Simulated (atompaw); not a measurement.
# LDA (PW92) PAW (atompaw) dataset for Os, scalar-relativistic all-electron reference.

atompaw 4.2.0.5 input, output lines left out:

```
Os 76
LDA-PW scalarrelativistic loggrid 2001 logderivrange -9 5 351
6 6 5 4 0 0
6 1 0
5 2 6
0 0 0
c
c
c
c
v
v
c
c
c
v
v
c
c
v
c
2
2.50 2.40 2.15 2.40
n
n
y
0.4
n
custom polynom2 7 10 vanderbiltortho sinc
3 0 troulliermartins
1.10
2.15
2.05
2.10
2.50
2.50
```

All-electron outer shells of the reference configuration (LDA (PW92), scalar-relativistic, ld1.x):

```
shell  level (eV)  outermost node (bohr)  outermost maximum (bohr)
   4d     -272.72                   0.21                      0.44
   5s      -91.84                   0.51                      0.91
   4f      -52.29                      –                      0.40
   5p      -51.05                   0.55                      1.03
   5d       -6.46                   0.60                      1.36
   6s       -6.38                   1.20                      2.48
   6p       -1.39                   1.43                      3.51
```

Results:

```
Cutoffs needed                                           : 40 Ry and 200 Ry (the cutoffs (Ry, on a coarse ladder) from which the occupation-weighted sum of valence levels, in a spherical-Bessel basis at the reference potential, stays within 10 and 1 mRy of its value at 400 Ry)
Ghost test                                               : no extra level below or beside the all-electron valence levels (s, p, d, f tested) (spherical-Bessel basis up to 400 Ry, 20 bohr box)
Lowest eigenvalue of the overlap operator                : 0.44 (s channel)
Overlap eigenvalues printed by atompaw (projector basis) : 0.329, 1.36, 2.17, 68, 229, 1.08e+03
Share of each valence orbital outside the PAW sphere     : 5s 0 %, 6s 63 %, 5p 1 %, 6p 90 %, 5d 17 %
```

Generation and tests took about 12 s on one core of a shared server CPU.
